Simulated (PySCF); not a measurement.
**Shifts of the heteroatoms**

Mapped SMILES: `[O:1]=[CH:2][NH:3][C:4]1=[CH:5][SiH2:6][CH:7]=[CH:8][CH2:9]1`. Each H is labelled by its parent atom.

Theoretical values (PySCF): GFN2-xTB structure, shieldings: GIAO PBE0/pcSseg-1. One conformer, non-relativistic Hamiltonian, equivalent nuclei averaged, in vacuum.

(1) What are the ²⁹Si shifts?

(2) Predict the ¹⁵N NMR data.

(3) Where does ¹⁷O resonate?

Answers

(1) 
```
atoms                                       environment  σ (ppm)  δ (ppm)
  Si6  silicon bonded to 2 C, 2 H, in a 6-membered ring    420.9    -66.0
```

Shieldings were converted by a linear fit to measured shifts: ²⁹Si: δ = 279.94 − 0.822σ (rms 8.9 ppm, 72 shifts, 25.8 ppm with the 6 outliers that the fit left out vs TMS, solution or neat liquid). Occasional misses reach two or three times the rms, and more in compound classes unlike the fitted ones.

On a 300 MHz spectrometer ²⁹Si resonates near 59.6 MHz, so 1 ppm is 59.6 Hz.

(2) 
```
atoms          environment  σ (ppm)  δ (ppm)
   N3  amide-type nitrogen     84.5   -225.9
```

Shieldings were converted by a linear fit to measured shifts: ¹⁵N: δ = -148.07 − 0.921σ (rms 6.3 ppm, 71 shifts vs CH3NO2, solution or neat liquid). Occasional misses reach two or three times the rms, and more in compound classes unlike the fitted ones.

On a 400 MHz spectrometer ¹⁵N resonates near 40.5 MHz, so 1 ppm is 40.5 Hz.

(3) 
```tsv
atoms	environment	σ (ppm)	δ (ppm)
O1	amide-type carbonyl oxygen	-111.4	368.2
```

Shieldings were converted by a linear fit to measured shifts: ¹⁷O (scatter 10.7 ppm rms, 12.2 ppm with the 3 outliers that the fit left out vs liquid water, solution or neat liquid). A few per cent of atoms miss by over 2 rms, more outside the fitted compound classes.

On a 500 MHz spectrometer ¹⁷O resonates near 67.8 MHz, so 1 ppm is 67.8 Hz.

Hydrogen bonding in solution shields acid and N–H amide carbonyl oxygens by tens of ppm.

Timing: the PBE0/pcSseg-1 NMR shielding run behind this (18 atoms in its input) needed 65 s of wall time on one thread of Arm Neoverse N1, with a peak memory of 0.94 GiB. The host was shared with other jobs, which can slow a run.
